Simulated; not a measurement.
Consider the silylene loss: `C#[C][GeH2][SiH3]` → `C#[C][GeH3]` + `[SiH2]`.

Computed with an electronic-structure code on PBE0-D4/def2-TZVP structures; ΔE is electronic, products minus reactants. CCSD(T)/CBS is the MP2 limit (def2-TZVPP, def2-QZVPP) plus CCSD(T) − MP2 in def2-TZVPP, frozen cores. This one scheme is used for every species. For Ge outer-core shells are correlated without core-valence functions, which leaves a few kJ/mol of doubt a bond. Scalar relativity is left out up to krypton.

```json
{"species": "`C#[C][GeH2][SiH3]`", "CCSD(T)/CBS(def2) energy (Eh)": "-2444.83291"}
{"species": "`C#[C][GeH3]`", "CCSD(T)/CBS(def2) energy (Eh)": "-2154.54588"}
{"species": "`[SiH2]`", "CCSD(T)/CBS(def2) energy (Eh)": "-290.19011"}
```

Task: Work out ΔE.

Result: ΔE = (-2154.54588) + (-290.19011) − (-2444.83291) = 0.09692 Eh = +2.64 eV.

Largest T1 diagnostic among the species: 0.014.

The D4 term adds +0.13 eV with B3LYP and +0.07 eV with PBE0; it sums over pairs of atoms, weighted by their polarisabilities, and B3LYP, whose exchange is more repulsive, gets the larger term. In def2-TZVPP, CCSD(T) changes the Hartree–Fock value by +0.20 eV (the triples alone add +0.05 eV) and MP2 changes it by +0.38 eV. From PBE to PBE0 (25 % exact exchange), in def2-TZVPP and without D4, ΔE moves by +0.07 eV.

B3LYP here is the variant with VWN-RPA as its local correlation; programs differ in this.

Wall times of runs on species here (3 to 10 atoms): PBE0-D4/def2-TZVPP single point (3 runs), 0.25 to 2.9 s each on 2 to 4 threads; PBE0-D4/def2-TZVP vibrational analysis (2 runs), 0.9 to 76 s each on 2 threads. The processor was Arm Neoverse V1 (where recorded). Some hosts were shared, so the times are rough. The program was a development build.
